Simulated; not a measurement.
A set of 12 reactions (ligand exchange), with CCSD(T)/CBS values in kJ/mol:

```tsv
reaction	ΔE
`F[B]([SiH3])[AlH][AsH2]` + `C[SeH]` → `C[Se][AsH2]` + `F[B]([AlH2])[SiH3]`	35.7
`B[SiH](Br)N=C` + HCl → `B[SiH](Cl)Br` + `C=N`	-44.5
`NC[SiH](O)O` + CH₃OH → `CO[SiH](O)O` + CH₃NH₂	-124.5
`[O]=[W]([OH])([F])=[S]` + HCl → `[O]=[W]([F])(=[S])[Cl]` + H₂O	-23.7
`BCS[SiH](F)Cl` + `[SiH3][SiH2]N[SiH2]Cl` → `BN([SiH2][SiH3])[SiH2]Cl` + `CS[SiH](F)Cl`	-97.0
`BC1C=N1` + `[CH3][GeH]([NH2])[F]` → `B[NH][GeH]([CH3])[F]` + `C1=NC1`	-116.3
`B[SiH](Br)N=C` + `C=C=CN` → `BNC=C=C` + `C=N[SiH2]Br`	-164.6
`C[O][Mg][O][SiH3]` + H₂S → `C[O][Mg][SH]` + `O[SiH3]`	25.9
`NC[Se][SiH3]` + `[OH][GeH]([F])[F]` → `[F][GeH]([F])[O][SiH3]` + `NC[SeH]`	-27.1
`C[C](=O)[InH2]` + `[NH2][GaH][OH]` → `[OH][GaH][NH][InH2]` + `CC=O`	-63.7
`[SiH3]NB[SeH]` + `O[SiH2]N[SiH3]` → `[SiH3]N[SiH2]O[SiH3]` + `NB[SeH]`	-62.1
`C#[C][Al]([Cl])[Cl]` + HCl → `[Cl][Al]([Cl])[Cl]` + `C#C`	-93.6
```

Program: an electronic-structure code. Geometries: PBE0-D4/def2-TZVP. ΔE: electronic, gas phase. CCSD(T)/CBS adds triple-zeta CCSD(T) − MP2 to the extrapolated MP2 energy (def2 sets, frozen cores). This one scheme is used for every species. Functionals use def2-TZVPP. B3LYP here is the variant with VWN-RPA as its local correlation; programs differ in this. Elements past krypton have def2 core potentials. For As, Br, Ga, Ge, In, Mg, Se, W outer-core shells are correlated without core-valence functions, which leaves a few kJ/mol of doubt a bond. Scalar relativity is left out up to krypton. One conformer a species, not always the lowest. Close contacts that the SMILES don't draw, and that count in the energies: Br···B 2.40 Å in `B[SiH](Br)N=C`; Br···B 2.50 Å in `B[SiH](Cl)Br`; S···B 2.11 Å in `BCS[SiH](F)Cl`.

Task: Give the mean, mean absolute and largest difference (level minus CCSD(T)/CBS, kJ/mol) for: PBE-D4, r2SCAN-D4, PBE0-D4, B3LYP-D4, ωB97X-V, ωB97M-V, B2PLYP, PBE0, B3LYP, HF/def2-TZVPP, MP2/def2-TZVPP, CCSD/def2-TZVPP, SCS-MP2/def2-QZVPP, MP2/CBS(def2). (An estimate is asked.)

Result: the program gave:
```csv
level,mean,mean absolute,largest
PBE-D4,8.2,10.7,27.8
r2SCAN-D4,3.6,5.1,13.4
PBE0-D4,4.4,6.6,16.5
B3LYP-D4,-0.1,4.3,10.4
ωB97X-V,0.3,3.4,13.5
ωB97M-V,1.0,3.3,9.8
B2PLYP,-1.7,3.2,-6.3
PBE0,3.9,6.5,-14.5
B3LYP,-0.9,4.9,11.2
HF/def2-TZVPP,-12.5,15.1,-37.5
MP2/def2-TZVPP,-1.3,3.2,-11.9
CCSD/def2-TZVPP,-1.5,3.7,8.5
SCS-MP2/def2-QZVPP,-3.7,4.5,-10.4
MP2/CBS(def2),-1.6,3.7,-16.6
```

The largest T1 diagnostic in the set is 0.023, for `[O]=[W]([OH])([F])=[S]` (customary mark 0.02).

CCSD(T)/CBS is a level of theory with its own doubt, and the functionals carry their triple-zeta basis error, so these figures describe this set and don't rank the functionals.

Wall-clock times of runs on species here (2 to 15 atoms): PBE-D4/def2-TZVPP single point (45 runs), 0.2 to 6 s each on 2 to 4 threads, plus one NVIDIA H100 GPU for 2 of the runs; B3LYP-D4/def2-TZVPP single point (45 runs), 0.25 to 12 s each on 2 to 4 threads, plus one NVIDIA H100 GPU for 2 of the runs; wB97X-V/def2-TZVPP single point (45 runs), 0.45 to 20 s each on 2 to 4 threads, plus one NVIDIA H100 GPU for 2 of the runs; CCSD(T)/def2-QZVPP single point (7 runs), 0.95 to 87 s each on 2 to 4 threads; PBE0-D4/def2-TZVP relaxation (45 runs), 0.6 s to 4.1 min each on 2 to 4 threads, plus one NVIDIA H100 GPU for 2 of the runs; PBE0-D4/def2-TZVP vibrational analysis (39 runs), 0.8 s to 6.3 min each on 2 to 4 threads. They ran on various AMD EPYC, Arm Neoverse and Intel Xeon processors (where recorded). Some hosts and some GPUs were shared, and the program was a development build.
